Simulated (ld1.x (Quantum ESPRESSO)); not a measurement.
# Bk: RRKJ pseudisation with PBE, non-relativistic reference atom.

```json
{"Element": "berkelium", "Generator": "ld1.x (Quantum ESPRESSO) 7.5", "Type": "norm-conserving RRKJ (Kleinman–Bylander form)", "Functional": "PBE", "Relativity": "non-relativistic", "Frozen core": "[Xe] 4f14 5d10 6s2", "Valence charge": "17", "Reference configuration": "5f8.5 6p6 6d0.5 7s2 7p0", "Partial waves": "6p (bound): rc 2.75 bohr; 6d (bound): rc 2.60 bohr; 5f (bound): rc 1.55 bohr; 7s (bound): rc 3.95 bohr", "Local potential": "the s channel", "Core correction": "Bessel-smoothed model core, default radius (core density twice the valence density)"}
```

All-electron outer shells of the reference configuration (PBE, non-relativistic, ld1.x):

```json
{"shell": "5d", "level (eV)": "-128.87", "outermost node (bohr)": "0.40", "outermost maximum (bohr)": "0.72"}
{"shell": "6s", "level (eV)": "-38.85", "outermost node (bohr)": "0.81", "outermost maximum (bohr)": "1.42"}
{"shell": "6p", "level (eV)": "-23.45", "outermost node (bohr)": "0.85", "outermost maximum (bohr)": "1.55"}
{"shell": "5f", "level (eV)": "-13.65", "outermost node (bohr)": "0.38", "outermost maximum (bohr)": "0.85"}
{"shell": "7s", "level (eV)": "-3.46", "outermost node (bohr)": "1.88", "outermost maximum (bohr)": "3.96"}
{"shell": "6d", "level (eV)": "-3.07", "outermost node (bohr)": "0.96", "outermost maximum (bohr)": "2.14"}
{"shell": "7p", "level (eV)": "-1.40", "outermost node (bohr)": "2.17", "outermost maximum (bohr)": "5.02"}
```

Estimate the cutoffs (Ry, on a coarse ladder) from which the occupation-weighted sum of valence levels, in a spherical-Bessel basis at the reference potential, stays within 10 and 1 mRy of its value at 400 Ry.

90 Ry and 140 Ry.

Does the potential have ghost states?

No extra level below or beside the all-electron valence levels (p, d, f, s tested).

Which valence shell sets the plane-wave cutoff?

5f: its level needs 90 Ry to come within 1 mRy, against 18 Ry for 6d.

Its largest configuration-test error is -230 meV (5f9 6p6 6d0 7s0 7p0). 1 of 7 tests not solved or not reliable.

The calculation behind this took 24 s (wall time) on one thread (processor not recorded).
